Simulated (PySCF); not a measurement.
Isomers of C5H8N2O.

All values: PBE0/def2-SVPD (PySCF) at GFN2-xTB geometries, gas phase, one conformer each. Core orbitals are frozen in the response; Δα² is half the sum of the squared differences of the principal polarisabilities.

**Question.** Rank by mean static polarisability, highest first.
A. `[CH3:1][O:2][c:3]1[cH:4][cH:5][n:6]([CH3:7])[n:8]1` with C1–O2–C3–C4 180°
B. `[CH3:1][CH2:2][CH2:3][c:4]1[n:5][cH:6][n:7][o:8]1` with C1–C2–C3–C4 64°, C2–C3–C4–N5 -115°
C. `[CH3:1][CH2:2][O:3][c:4]1[n:5][cH:6][cH:7][nH:8]1` with C1–C2–O3–C4 -74°, C2–O3–C4–N5 0°

**Answer.** A (11.41 Å³), C (11.16 Å³), B (10.71 Å³).

**Question.** Rank by HOMO energy, lowest first.
A. `[CH3:1][O:2][c:3]1[cH:4][cH:5][n:6]([CH3:7])[n:8]1` with C1–O2–C3–C4 180°
B. `[CH3:1][CH2:2][CH2:3][c:4]1[n:5][cH:6][n:7][o:8]1` with C1–C2–C3–C4 64°, C2–C3–C4–N5 -115°
C. `[CH3:1][CH2:2][O:3][c:4]1[n:5][cH:6][cH:7][nH:8]1` with C1–C2–O3–C4 -74°, C2–O3–C4–N5 0°
D. `[CH3:1][CH2:2][c:3]1[n:4][n:5][c:6]([CH3:7])[o:8]1` with C1–C2–C3–N4 -104°

**Answer.** B (-8.28 eV), D (-7.55 eV), A (-6.28 eV), C (-6.05 eV).

All values together:

| SMILES | μ (D) | HOMO (eV) | LUMO (eV) | α (Å³) | Δα (Å³) |
| --- | --- | --- | --- | --- | --- |
| COc1ccn(C)n1 | 2.21 | -6.28 | 0.51 | 11.41 | 5.73 |
| CCCc1ncno1 | 2.14 | -8.28 | -0.73 | 10.71 | 3.72 |
| COc1cncn1C | 3.49 | -5.99 | 0.55 | 11.25 | 5.29 |
| CCc1nnc(C)o1 | 3.59 | -7.55 | -0.21 | 11.02 | 5.18 |
| CCOc1ncc[nH]1 | 2.03 | -6.05 | 0.73 | 11.16 | 5.21 |

Conformers: `[CH3:1][O:2][c:3]1[cH:4][cH:5][n:6]([CH3:7])[n:8]1` with C1–O2–C3–C4 180°; `[CH3:1][CH2:2][CH2:3][c:4]1[n:5][cH:6][n:7][o:8]1` with C1–C2–C3–C4 64°, C2–C3–C4–N5 -115°; `[CH3:1][O:2][c:3]1[cH:4][n:5][cH:6][n:7]1[CH3:8]` with C1–O2–C3–C4 -1°; `[CH3:1][CH2:2][c:3]1[n:4][n:5][c:6]([CH3:7])[o:8]1` with C1–C2–C3–N4 -104°; `[CH3:1][CH2:2][O:3][c:4]1[n:5][cH:6][cH:7][nH:8]1` with C1–C2–O3–C4 -74°, C2–O3–C4–N5 0°.

Run times: 5 timed runs behind this (TDDFT PBE0/def2-SVPD; inputs of 16 atoms) took 39 s to 1.7 min of wall time each (median 54 s), on one thread of Arm Neoverse V1 or Intel Xeon at 2.7 GHz (where recorded). Some hosts were shared, so the times are rough.
